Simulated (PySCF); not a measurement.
# Spin-rotation constants: SMILES Cl[SiH2]C1=CC1, C3H5ClSi

Geometry:
| atom | x (Å) | y (Å) | z (Å) |
| --- | --- | --- | --- |
| Cl1 | 3.824 | -0.557 | 2.703 |
| Si2 | 3.158 | 0.016 | 0.829 |
| C3 | 1.324 | -0.061 | 0.829 |
| C4 | 0.146 | 0.481 | 0.678 |
| C5 | 0.112 | -0.944 | 1.082 |
| H6 | 3.715 | -0.941 | -0.165 |
| H7 | 3.632 | 1.400 | 0.556 |
| H8 | -0.437 | 1.365 | 0.428 |
| H9 | -0.154 | -1.720 | 0.348 |
| H10 | -0.140 | -1.214 | 2.119 |

Theory: GIAO B3LYP/6-31++G** magnetisability, rotational g tensor and spin-rotation constants, non-relativistic, gas phase in PySCF 2.14.0. Geometry: PBE0-D3(BJ)/def2-SVP.

(1) Give the nuclear spin-rotation constants along the inertial axes (H = +C I·J) beside the isotropic shieldings.

## Answers

(1) Rotational constants 7.0491, 1.6595, 1.4596 GHz. A star marks the isotopologue with that one atom substituted, in its own axes.
| atom | isotope | Caa (kHz) | Cbb (kHz) | Ccc (kHz) | mean (kHz) | σ (ppm) |
| --- | --- | --- | --- | --- | --- | --- |
| Cl1 | 35Cl | 0.469 | 0.127 | 0.155 | 0.250 | 1004.3 |
| H6 | 1H | -0.569 | -0.121 | 0.048 | -0.214 | 26.2 |
| H7 | 1H | -0.589 | -0.020 | -0.034 | -0.214 | 26.1 |
| H8 | 1H | -0.135 | -0.105 | 0.001 | -0.080 | 23.2 |
| H9 | 1H | -0.559 | -0.172 | -0.009 | -0.247 | 30.3 |
| H10 | 1H | -0.715 | 0.030 | -0.151 | -0.279 | 30.1 |
| Si2 | 29Si* | -3.658 | -0.890 | -0.824 | -1.790 | 424.8 |
| C3 | 13C* | 2.154 | 0.523 | 0.309 | 0.995 | 79.9 |
| C4 | 13C* | 1.825 | 0.543 | 0.442 | 0.936 | 64.9 |
| C5 | 13C* | 0.911 | 0.212 | 0.136 | 0.420 | 183.8 |

For the geometry as given, no vibrational averaging.

The PySCF run behind this (10 atoms in its input) took 18 s of wall time on one thread of Arm Neoverse N1, with a peak memory of 0.59 GiB. The host was shared, so the time is rough.
